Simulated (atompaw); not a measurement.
## How hard is this silicon (Si) PAW (atompaw) potential?

| Property | Result |
| --- | --- |
| Element | Si |
| Generator | atompaw 4.2.0.5 |
| Type | PAW |
| Functional | PBEsol |
| Relativity | scalar-relativistic |
| Frozen core | [Ne] |
| Valence charge | 4 |
| Reference configuration | 3s2 3p2 |
| Partial waves | 3s (bound): rc 1.65 bohr; 3s channel at 1.55 Ry: rc 1.45 bohr; 3p (bound): rc 1.65 bohr; 3p channel at 2.65 Ry: rc 1.65 bohr; 3d channel at -0.1 Ry: rc 1.50 bohr; 3d channel at 0.45 Ry: rc 1.65 bohr |
| Local potential | bessel scheme, radius 1.45 bohr |
| Core correction | smooth core density matched at 1.20 bohr |
| Augmentation charge | sinc compensation charge, radius 1.40 bohr; PAW radius 1.65 bohr; waves and projectors: custom rrkj vanderbiltortho |

The pseudo-atom Hamiltonian at the reference potential is diagonalised in spherical Bessel functions j_l(qr) that vanish at 20 bohr, with q² up to the cutoff. All-electron valence levels (Ry): 3s -0.7915, 3p -0.2982.

**Question.** How do the lowest levels (Ry) of each channel move with the cutoff, and are there ghosts?

**Answer.**

```tsv
cutoff (Ry)	s #1	p #1	d #1	d #2	f #1	f #2	Σ f·Δε (mRy)
8	-0.7735	-0.2978	0.0572	0.1368	0.1098	0.2356	37.1
10	-0.7853	-0.2978	0.0571	0.1364	0.1098	0.2356	13.2
12	-0.7898	-0.2979	0.0571	0.1360	0.1098	0.2356	4.1
15	-0.7911	-0.2981	0.0570	0.1356	0.1098	0.2356	1.2
18	-0.7913	-0.2981	0.0568	0.1349	0.1098	0.2356	0.6
21	-0.7913	-0.2982	0.0568	0.1345	0.1098	0.2356	0.5
25	-0.7914	-0.2982	0.0567	0.1343	0.1098	0.2356	0.4
400	-0.7915	-0.2982	0.0567	0.1340	0.1098	0.2356	0.0
```

Result: no extra level below or beside the all-electron valence levels (s, p, d, f tested); 10 mRy is reached at 12 Ry and 1 mRy at 18 Ry.

Run time: the atompaw run behind this took 2.4 s on one thread (processor not recorded).
